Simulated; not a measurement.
The silver ion Ag4+, configuration [Kr] 4d7. Method: non-relativistic Kohn-Sham, PBEsol, spin-polarised, spherical densities, point nucleus; open shells are filled with parallel spins first (spin-orbit coupling, left out, can overturn this in heavy ions); relativity is left out, which matters for an element this heavy; computed with a radial shooting solver on a logarithmic mesh with Libxc functionals.

Unscreened Slater integrals over Kohn-Sham orbitals (eV). They are taken over the spin-up orbitals.

F0(4d,4d): 20.704
F2(4d,4d): 10.509
F4(4d,4d): 6.9452
F0(4d,4p): 22.459
F2(4d,4p): 11.372
G1(4d,4p): 14.436
G3(4d,4p): 8.9025
F0(4d,4s): 23.003
G2(4d,4s): 10.922
F0(4p,4p): 24.757
F2(4p,4p): 13.036
F0(4p,4s): 25.492
G1(4p,4s): 17.436
F0(4s,4s): 26.306

Derived for the open shells (J is the average intra-shell exchange parameter used in DFT+U). 4d: Racah B = F2/49 - 5 F4/441 = 0.1357 eV, C = 35 F4/441 = 0.5512 eV, C/B = 4.06, F4/F2 = 0.661, J = (F2 + F4)/14 = 1.247 eV.

Cost: the calculation behind this took 0.14 s (wall time) on one thread (processor not recorded).
